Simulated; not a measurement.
# Molecular dynamics of CH$_{5}$BClFOSi

The input (input.yaml):

```yaml
crystal:
  periodic: [false, false, false]
  atoms:
    - { symbol: F, position_ang: [-2.396594, -0.938576, 1.663414] }
    - { symbol: C, position_ang: [-1.535323, -0.207122, 0.834751] }
    - { symbol: O, position_ang: [-0.743937, -1.187498, 0.092695] }
    - { symbol: Si, position_ang: [0.38555, -0.405809, -0.953347] }
    - { symbol: B, position_ang: [1.780375, 0.605357, 0.021234] }
    - { symbol: Cl, position_ang: [3.097284, 1.420081, -0.860153] }
    - { symbol: H, position_ang: [-2.142253, 0.453983, 0.14351] }
    - { symbol: H, position_ang: [-0.887186, 0.472933, 1.46762] }
    - { symbol: H, position_ang: [-0.304077, 0.493971, -1.863388] }
    - { symbol: H, position_ang: [0.983965, -1.479152, -1.716664] }
    - { symbol: H, position_ang: [1.827498, 0.714832, 1.190828] }
basis:
  gaussian: { orbitals: STO-3G }
hamiltonian:
  xc: b3lyp
  dispersion: d4
md:
  timestep: 0.5
  n_steps: 266
  ensemble: nve
  temperature: 300.0
  initial_velocities: maxwell_boltzmann
  seed: 745987
  masses: [{ species: H, mass: 3.016 }]
scf:
  lower_state_search: "off"
```

Launched with:

```bash
$ dft run input.yaml --threads 1 --pin off --max-ram 2048MiB --backend cpu --events-out ev --progress --plain --runs-dir out
```

It starts from a relaxed structure.

Output, in part (one step line in 3, the closing report, with atoms numbered from 0):

```
md step     0: t =     0.00 fs  T =   300.0 K  F+E_penalty+E_count = -26643.00570331 eV  E_kin = 0.349002 eV  conserved = -26642.65670132 eV  (14 SCF iters)
md step     3: t =     1.50 fs  T =   276.4 K  F+E_penalty+E_count = -26642.97801279 eV  E_kin = 0.321509 eV  conserved = -26642.65650361 eV  (20 SCF iters)
md step     6: t =     3.00 fs  T =   224.9 K  F+E_penalty+E_count = -26642.91778663 eV  E_kin = 0.261584 eV  conserved = -26642.65620270 eV  (14 SCF iters)
md step     9: t =     4.50 fs  T =   179.7 K  F+E_penalty+E_count = -26642.86509292 eV  E_kin = 0.209055 eV  conserved = -26642.65603787 eV  (13 SCF iters)
md step    12: t =     6.00 fs  T =   160.3 K  F+E_penalty+E_count = -26642.84261410 eV  E_kin = 0.186513 eV  conserved = -26642.65610117 eV  (14 SCF iters)
md step    15: t =     7.50 fs  T =   159.6 K  F+E_penalty+E_count = -26642.84203129 eV  E_kin = 0.185701 eV  conserved = -26642.65633055 eV  (14 SCF iters)
md step    18: t =     9.00 fs  T =   152.0 K  F+E_penalty+E_count = -26642.83332755 eV  E_kin = 0.176811 eV  conserved = -26642.65651659 eV  (14 SCF iters)
md step    21: t =    10.50 fs  T =   118.7 K  F+E_penalty+E_count = -26642.79452312 eV  E_kin = 0.138124 eV  conserved = -26642.65639922 eV  (13 SCF iters)
md step    24: t =    12.00 fs  T =    75.3 K  F+E_penalty+E_count = -26642.74369394 eV  E_kin = 0.087655 eV  conserved = -26642.65603873 eV  (13 SCF iters)
md step    27: t =    13.50 fs  T =    60.9 K  F+E_penalty+E_count = -26642.72679320 eV  E_kin = 0.070848 eV  conserved = -26642.65594543 eV  (13 SCF iters)
md step    30: t =    15.00 fs  T =    85.2 K  F+E_penalty+E_count = -26642.75537917 eV  E_kin = 0.099119 eV  conserved = -26642.65626023 eV  (13 SCF iters)
md step    33: t =    16.50 fs  T =   115.0 K  F+E_penalty+E_count = -26642.79029124 eV  E_kin = 0.133801 eV  conserved = -26642.65649012 eV  (13 SCF iters)
md step    36: t =    18.00 fs  T =   123.3 K  F+E_penalty+E_count = -26642.79984235 eV  E_kin = 0.143446 eV  conserved = -26642.65639684 eV  (13 SCF iters)
md step    39: t =    19.50 fs  T =   117.6 K  F+E_penalty+E_count = -26642.79297175 eV  E_kin = 0.136781 eV  conserved = -26642.65619086 eV  (13 SCF iters)
md step    42: t =    21.00 fs  T =   120.0 K  F+E_penalty+E_count = -26642.79575523 eV  E_kin = 0.139657 eV  conserved = -26642.65609840 eV  (13 SCF iters)
md step    45: t =    22.50 fs  T =   141.6 K  F+E_penalty+E_count = -26642.82091966 eV  E_kin = 0.164753 eV  conserved = -26642.65616712 eV  (13 SCF iters)
md step    48: t =    24.00 fs  T =   174.5 K  F+E_penalty+E_count = -26642.85931940 eV  E_kin = 0.202982 eV  conserved = -26642.65633714 eV  (13 SCF iters)
md step    51: t =    25.50 fs  T =   198.9 K  F+E_penalty+E_count = -26642.88791350 eV  E_kin = 0.231415 eV  conserved = -26642.65649810 eV  (13 SCF iters)
md step    54: t =    27.00 fs  T =   197.7 K  F+E_penalty+E_count = -26642.88651108 eV  E_kin = 0.230029 eV  conserved = -26642.65648230 eV  (13 SCF iters)
md step    57: t =    28.50 fs  T =   175.0 K  F+E_penalty+E_count = -26642.85976673 eV  E_kin = 0.203528 eV  conserved = -26642.65623824 eV  (14 SCF iters)
md step    60: t =    30.00 fs  T =   157.8 K  F+E_penalty+E_count = -26642.83971119 eV  E_kin = 0.183626 eV  conserved = -26642.65608473 eV  (14 SCF iters)
md step    63: t =    31.50 fs  T =   162.3 K  F+E_penalty+E_count = -26642.84511757 eV  E_kin = 0.188841 eV  conserved = -26642.65627623 eV  (14 SCF iters)
md step    66: t =    33.00 fs  T =   168.8 K  F+E_penalty+E_count = -26642.85283321 eV  E_kin = 0.196353 eV  conserved = -26642.65647973 eV  (14 SCF iters)
md step    69: t =    34.50 fs  T =   155.0 K  F+E_penalty+E_count = -26642.83675742 eV  E_kin = 0.180367 eV  conserved = -26642.65639060 eV  (14 SCF iters)
md step    72: t =    36.00 fs  T =   128.7 K  F+E_penalty+E_count = -26642.80595838 eV  E_kin = 0.149771 eV  conserved = -26642.65618714 eV  (13 SCF iters)
md step    75: t =    37.50 fs  T =   111.5 K  F+E_penalty+E_count = -26642.78586014 eV  E_kin = 0.129750 eV  conserved = -26642.65611004 eV  (13 SCF iters)
md step    78: t =    39.00 fs  T =   112.8 K  F+E_penalty+E_count = -26642.78738676 eV  E_kin = 0.131221 eV  conserved = -26642.65616603 eV  (13 SCF iters)
md step    81: t =    40.50 fs  T =   126.4 K  F+E_penalty+E_count = -26642.80335084 eV  E_kin = 0.147081 eV  conserved = -26642.65627011 eV  (13 SCF iters)
md step    84: t =    42.00 fs  T =   139.9 K  F+E_penalty+E_count = -26642.81909407 eV  E_kin = 0.162729 eV  conserved = -26642.65636519 eV  (13 SCF iters)
md step    87: t =    43.50 fs  T =   142.5 K  F+E_penalty+E_count = -26642.82218142 eV  E_kin = 0.165813 eV  conserved = -26642.65636861 eV  (13 SCF iters)
md step    90: t =    45.00 fs  T =   135.5 K  F+E_penalty+E_count = -26642.81388916 eV  E_kin = 0.157668 eV  conserved = -26642.65622113 eV  (13 SCF iters)
md step    93: t =    46.50 fs  T =   136.0 K  F+E_penalty+E_count = -26642.81427516 eV  E_kin = 0.158190 eV  conserved = -26642.65608471 eV  (13 SCF iters)
md step    96: t =    48.00 fs  T =   157.9 K  F+E_penalty+E_count = -26642.83994546 eV  E_kin = 0.183740 eV  conserved = -26642.65620542 eV  (14 SCF iters)
md step    99: t =    49.50 fs  T =   188.4 K  F+E_penalty+E_count = -26642.87561386 eV  E_kin = 0.219174 eV  conserved = -26642.65643975 eV  (13 SCF iters)
md step   102: t =    51.00 fs  T =   202.5 K  F+E_penalty+E_count = -26642.89201370 eV  E_kin = 0.235553 eV  conserved = -26642.65646058 eV  (13 SCF iters)
md step   105: t =    52.50 fs  T =   196.5 K  F+E_penalty+E_count = -26642.88489702 eV  E_kin = 0.228572 eV  conserved = -26642.65632510 eV  (14 SCF iters)
md step   108: t =    54.00 fs  T =   183.7 K  F+E_penalty+E_count = -26642.87002304 eV  E_kin = 0.213749 eV  conserved = -26642.65627442 eV  (14 SCF iters)
md step   111: t =    55.50 fs  T =   170.7 K  F+E_penalty+E_count = -26642.85484304 eV  E_kin = 0.198546 eV  conserved = -26642.65629678 eV  (14 SCF iters)
md step   114: t =    57.00 fs  T =   155.7 K  F+E_penalty+E_count = -26642.83742283 eV  E_kin = 0.181138 eV  conserved = -26642.65628502 eV  (14 SCF iters)
md step   117: t =    58.50 fs  T =   139.6 K  F+E_penalty+E_count = -26642.81866140 eV  E_kin = 0.162401 eV  conserved = -26642.65626030 eV  (13 SCF iters)
md step   120: t =    60.00 fs  T =   124.7 K  F+E_penalty+E_count = -26642.80134037 eV  E_kin = 0.145081 eV  conserved = -26642.65625985 eV  (13 SCF iters)
md step   123: t =    61.50 fs  T =   112.1 K  F+E_penalty+E_count = -26642.78660186 eV  E_kin = 0.130365 eV  conserved = -26642.65623725 eV  (13 SCF iters)
md step   126: t =    63.00 fs  T =   105.0 K  F+E_penalty+E_count = -26642.77835443 eV  E_kin = 0.122158 eV  conserved = -26642.65619621 eV  (13 SCF iters)
md step   129: t =    64.50 fs  T =   107.5 K  F+E_penalty+E_count = -26642.78131932 eV  E_kin = 0.125069 eV  conserved = -26642.65625022 eV  (13 SCF iters)
md step   132: t =    66.00 fs  T =   113.7 K  F+E_penalty+E_count = -26642.78862934 eV  E_kin = 0.132273 eV  conserved = -26642.65635618 eV  (13 SCF iters)
md step   135: t =    67.50 fs  T =   113.7 K  F+E_penalty+E_count = -26642.78861292 eV  E_kin = 0.132315 eV  conserved = -26642.65629830 eV  (13 SCF iters)
md step   138: t =    69.00 fs  T =   114.0 K  F+E_penalty+E_count = -26642.78872140 eV  E_kin = 0.132573 eV  conserved = -26642.65614842 eV  (13 SCF iters)
md step   141: t =    70.50 fs  T =   129.1 K  F+E_penalty+E_count = -26642.80631611 eV  E_kin = 0.150137 eV  conserved = -26642.65617960 eV  (13 SCF iters)
md step   144: t =    72.00 fs  T =   155.6 K  F+E_penalty+E_count = -26642.83740146 eV  E_kin = 0.181068 eV  conserved = -26642.65633389 eV  (13 SCF iters)
md step   147: t =    73.50 fs  T =   177.0 K  F+E_penalty+E_count = -26642.86228276 eV  E_kin = 0.205898 eV  conserved = -26642.65638490 eV  (14 SCF iters)
md step   150: t =    75.00 fs  T =   186.0 K  F+E_penalty+E_count = -26642.87269200 eV  E_kin = 0.216368 eV  conserved = -26642.65632375 eV  (13 SCF iters)
md step   153: t =    76.50 fs  T =   188.3 K  F+E_penalty+E_count = -26642.87536833 eV  E_kin = 0.219111 eV  conserved = -26642.65625719 eV  (13 SCF iters)
md step   156: t =    78.00 fs  T =   191.9 K  F+E_penalty+E_count = -26642.87946482 eV  E_kin = 0.223238 eV  conserved = -26642.65622688 eV  (13 SCF iters)
md step   159: t =    79.50 fs  T =   200.6 K  F+E_penalty+E_count = -26642.88956796 eV  E_kin = 0.233324 eV  conserved = -26642.65624362 eV  (14 SCF iters)
md step   162: t =    81.00 fs  T =   212.0 K  F+E_penalty+E_count = -26642.90294442 eV  E_kin = 0.246598 eV  conserved = -26642.65634615 eV  (14 SCF iters)
md step   165: t =    82.50 fs  T =   214.5 K  F+E_penalty+E_count = -26642.90599582 eV  E_kin = 0.249524 eV  conserved = -26642.65647151 eV  (14 SCF iters)
md step   168: t =    84.00 fs  T =   196.3 K  F+E_penalty+E_count = -26642.88479423 eV  E_kin = 0.228396 eV  conserved = -26642.65639799 eV  (14 SCF iters)
md step   171: t =    85.50 fs  T =   167.6 K  F+E_penalty+E_count = -26642.85108476 eV  E_kin = 0.194944 eV  conserved = -26642.65614101 eV  (13 SCF iters)
md step   174: t =    87.00 fs  T =   155.5 K  F+E_penalty+E_count = -26642.83697000 eV  E_kin = 0.180879 eV  conserved = -26642.65609063 eV  (14 SCF iters)
md step   177: t =    88.50 fs  T =   165.2 K  F+E_penalty+E_count = -26642.84855686 eV  E_kin = 0.192238 eV  conserved = -26642.65631867 eV  (13 SCF iters)
md step   180: t =    90.00 fs  T =   172.6 K  F+E_penalty+E_count = -26642.85723440 eV  E_kin = 0.200770 eV  conserved = -26642.65646394 eV  (13 SCF iters)
md step   183: t =    91.50 fs  T =   159.7 K  F+E_penalty+E_count = -26642.84221982 eV  E_kin = 0.185831 eV  conserved = -26642.65638833 eV  (13 SCF iters)
md step   186: t =    93.00 fs  T =   133.1 K  F+E_penalty+E_count = -26642.81102412 eV  E_kin = 0.154795 eV  conserved = -26642.65622948 eV  (13 SCF iters)
md step   189: t =    94.50 fs  T =   110.2 K  F+E_penalty+E_count = -26642.78429247 eV  E_kin = 0.128177 eV  conserved = -26642.65611534 eV  (13 SCF iters)
md step   192: t =    96.00 fs  T =   104.5 K  F+E_penalty+E_count = -26642.77765088 eV  E_kin = 0.121542 eV  conserved = -26642.65610869 eV  (13 SCF iters)
md step   195: t =    97.50 fs  T =   116.4 K  F+E_penalty+E_count = -26642.79164817 eV  E_kin = 0.135409 eV  conserved = -26642.65623938 eV  (13 SCF iters)
md step   198: t =    99.00 fs  T =   130.8 K  F+E_penalty+E_count = -26642.80864331 eV  E_kin = 0.152215 eV  conserved = -26642.65642855 eV  (13 SCF iters)
md step   201: t =   100.50 fs  T =   128.2 K  F+E_penalty+E_count = -26642.80554700 eV  E_kin = 0.149107 eV  conserved = -26642.65643968 eV  (14 SCF iters)
md step   204: t =   102.00 fs  T =   109.9 K  F+E_penalty+E_count = -26642.78398230 eV  E_kin = 0.127809 eV  conserved = -26642.65617287 eV  (14 SCF iters)
md step   207: t =   103.50 fs  T =   105.3 K  F+E_penalty+E_count = -26642.77849889 eV  E_kin = 0.122488 eV  conserved = -26642.65601135 eV  (14 SCF iters)
md step   210: t =   105.00 fs  T =   130.9 K  F+E_penalty+E_count = -26642.80849839 eV  E_kin = 0.152243 eV  conserved = -26642.65625516 eV  (14 SCF iters)
md step   213: t =   106.50 fs  T =   161.0 K  F+E_penalty+E_count = -26642.84383844 eV  E_kin = 0.187312 eV  conserved = -26642.65652690 eV  (14 SCF iters)
md step   216: t =   108.00 fs  T =   165.2 K  F+E_penalty+E_count = -26642.84865443 eV  E_kin = 0.192173 eV  conserved = -26642.65648183 eV  (14 SCF iters)
md step   219: t =   109.50 fs  T =   145.9 K  F+E_penalty+E_count = -26642.82592044 eV  E_kin = 0.169674 eV  conserved = -26642.65624675 eV  (14 SCF iters)
md step   222: t =   111.00 fs  T =   128.4 K  F+E_penalty+E_count = -26642.80542727 eV  E_kin = 0.149362 eV  conserved = -26642.65606493 eV  (13 SCF iters)
md step   225: t =   112.50 fs  T =   133.8 K  F+E_penalty+E_count = -26642.81166074 eV  E_kin = 0.155599 eV  conserved = -26642.65606147 eV  (13 SCF iters)
md step   228: t =   114.00 fs  T =   162.3 K  F+E_penalty+E_count = -26642.84506215 eV  E_kin = 0.188821 eV  conserved = -26642.65624125 eV  (13 SCF iters)
md step   231: t =   115.50 fs  T =   193.2 K  F+E_penalty+E_count = -26642.88124070 eV  E_kin = 0.224751 eV  conserved = -26642.65649018 eV  (14 SCF iters)
md step   234: t =   117.00 fs  T =   199.1 K  F+E_penalty+E_count = -26642.88816442 eV  E_kin = 0.231594 eV  conserved = -26642.65657005 eV  (14 SCF iters)
md step   237: t =   118.50 fs  T =   173.6 K  F+E_penalty+E_count = -26642.85829260 eV  E_kin = 0.201979 eV  conserved = -26642.65631347 eV  (14 SCF iters)
md step   240: t =   120.00 fs  T =   146.6 K  F+E_penalty+E_count = -26642.82651540 eV  E_kin = 0.170514 eV  conserved = -26642.65600175 eV  (13 SCF iters)
md step   243: t =   121.50 fs  T =   151.1 K  F+E_penalty+E_count = -26642.83191932 eV  E_kin = 0.175820 eV  conserved = -26642.65609942 eV  (12 SCF iters)
md step   246: t =   123.00 fs  T =   177.4 K  F+E_penalty+E_count = -26642.86282602 eV  E_kin = 0.206398 eV  conserved = -26642.65642753 eV  (13 SCF iters)
md step   249: t =   124.50 fs  T =   189.7 K  F+E_penalty+E_count = -26642.87723074 eV  E_kin = 0.220714 eV  conserved = -26642.65651647 eV  (13 SCF iters)
md step   252: t =   126.00 fs  T =   175.7 K  F+E_penalty+E_count = -26642.86074288 eV  E_kin = 0.204403 eV  conserved = -26642.65634036 eV  (14 SCF iters)
md step   255: t =   127.50 fs  T =   153.1 K  F+E_penalty+E_count = -26642.83424116 eV  E_kin = 0.178099 eV  conserved = -26642.65614219 eV  (14 SCF iters)
md step   258: t =   129.00 fs  T =   144.2 K  F+E_penalty+E_count = -26642.82382204 eV  E_kin = 0.167735 eV  conserved = -26642.65608722 eV  (14 SCF iters)
md step   261: t =   130.50 fs  T =   155.5 K  F+E_penalty+E_count = -26642.83709849 eV  E_kin = 0.180899 eV  conserved = -26642.65619989 eV  (14 SCF iters)
md step   264: t =   132.00 fs  T =   173.9 K  F+E_penalty+E_count = -26642.85868745 eV  E_kin = 0.202283 eV  conserved = -26642.65640399 eV  (13 SCF iters)
md step   266: t =   133.00 fs  T =   178.5 K  F+E_penalty+E_count = -26642.86412902 eV  E_kin = 0.207616 eV  conserved = -26642.65651333 eV  (13 SCF iters)
Total energy: -26642.86432176 eV, -979.1072046426 hartree
Atom 0 at    -2.376798    -1.020380     1.601285 Å, force    -0.713807     0.056163     0.629500 eV/Å
Atom 1 at    -1.555695    -0.230276     0.817949 Å, force     0.445946     0.259815    -0.170748 eV/Å
Atom 2 at    -0.707663    -1.208444     0.141379 Å, force     0.270340     0.131610    -0.147964 eV/Å
Atom 3 at     0.348745    -0.336097    -0.885738 Å, force     0.951804    -0.022845    -0.239000 eV/Å
Atom 4 at     1.710113     0.770760    -0.013001 Å, force     0.025322    -0.232199     0.519500 eV/Å
Atom 5 at     3.138830     1.324742    -0.892259 Å, force     0.304299     0.175214    -0.352543 eV/Å
Atom 6 at    -2.143500     0.385032     0.060275 Å, force    -0.075229    -0.090273     0.315755 eV/Å
Atom 7 at    -0.937745     0.504554     1.447723 Å, force    -0.415303    -0.341115    -0.137067 eV/Å
Atom 8 at    -0.381413     0.614315    -1.680335 Å, force    -0.343397    -0.032092    -0.496645 eV/Å
Atom 9 at     1.088304    -1.316763    -1.649328 Å, force    -0.320702    -0.050530    -0.238133 eV/Å
Atom 10 at     1.722532     1.066665     1.114097 Å, force    -0.129274     0.146252     0.317345 eV/Å
Dipole moment:    -0.161327     0.169654    -0.048697 e Å
```

All steps were run. The conserved energy stayed within 0.071 meV per atom of its start (net change 0.017 meV per atom), so the integration is sound. Over the second half the temperature averaged 0.52 of the 300 K drawn at the start: a run that starts near a minimum puts about half its kinetic energy into the potential. A run of 0.13 ps of so small a system gives no equilibrium averages. Limits of this set-up: minimal basis.

The same pairs are bonded in the first frame and the last. Pairs count as bonded within 1.25 times the sum of covalent radii (0.12 Å more for H–H).

Last frame:

```xyz
11
Properties=species:S:1:pos:R:3
F -2.377 -1.020 1.601
C -1.556 -0.230 0.818
O -0.708 -1.208 0.141
Si 0.349 -0.336 -0.886
B 1.710 0.771 -0.013
Cl 3.139 1.325 -0.892
H -2.143 0.385 0.060
H -0.938 0.505 1.448
H -0.381 0.614 -1.680
H 1.088 -1.317 -1.649
H 1.722 1.067 1.114
```

Time of the run: 8.9 min on 1 thread of Arm Neoverse V1 (shared host), peak memory 0.1 GiB.
